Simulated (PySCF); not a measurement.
Compound: 3-chlorobenzylamine, C7H8ClN.
SMILES: `NCc1cccc(Cl)c1`

Method: PySCF, TDDFT PBE0/def2-SVPD, vertical, gas phase, core orbitals frozen in the response. The structure is a single GFN2-xTB conformer in the gas phase; no vibrational or solvent corrections. Torsions of this conformer, `[NH2:1][CH2:2][c:3]1[cH:4][cH:5][cH:6][c:7]([Cl:8])[cH:9]1`: N1–C2–C3–C4 -88°, H–N1–C2–C3 -60°, H–N1–C2–C3 59°.

Problem. Predict the UV-vis stick spectrum at this level.

Solution. 

```
state  E (eV)  E (kJ/mol)  λ (nm)       f   main configurations (H = HOMO, L = LUMO)
   S1    5.13         495   241.9  0.0066                   H→L (68%), H-1→L+1 (19%)
   S2    5.39         520   230.1   0.076                                H→L+1 (75%)
   S3    5.62         543   220.4   0.014        H-1→L (36%), H-2→L (20%), H→L (14%)
   S4    5.95         574   208.4   0.110  H-1→L+1 (44%), H-1→L (27%), H-2→L+1 (13%)
   S5    6.35         613   195.3   0.017                                H→L+2 (80%)
   S6    6.51         628   190.5  0.0025                 H-1→L+2 (49%), H→L+3 (37%)
```

Triplets, Tamm–Dancoff:

| state | E (eV) | λ (nm) | main configurations (H = HOMO, L = LUMO) |
| --- | --- | --- | --- |
| T1 | 3.97 | 312.2 | H→L+1 (37%), H-1→L (23%), H-1→L+1 (15%) |
| T2 | 4.52 | 274.5 | H→L (49%), H-1→L (28%), H→L+1 (8%) |

The lowest singlet lies at 5.13 eV (242 nm, ultraviolet) and is weak; its leading configuration is HOMO→LUMO (68%). The most intense listed level is S4 at 5.95 eV (208 nm, f = 0.110), 0.82 eV above S1. Löwdin shares by element: HOMO nitrogen 45%, carbon 27% or more (atoms not listed hold the other 28%); LUMO carbon 67% or more (atoms not listed hold the other 33%). Weighted by f, the mean energy of these states is 5.75 eV. Of the 6 states listed, 4 reach f = 0.01 and none stays under 0.0005. The listed states span 1.38 eV, and the widest gap between neighbours is 0.40 eV (S4 to S5). The window holds the lowest 6 singlets.

The TDDFT PBE0/def2-SVPD run behind this (17 atoms in its input) needed 51 s on one thread of Arm Neoverse V2, with a peak memory of 1 GiB. The host was shared, so the time is rough.
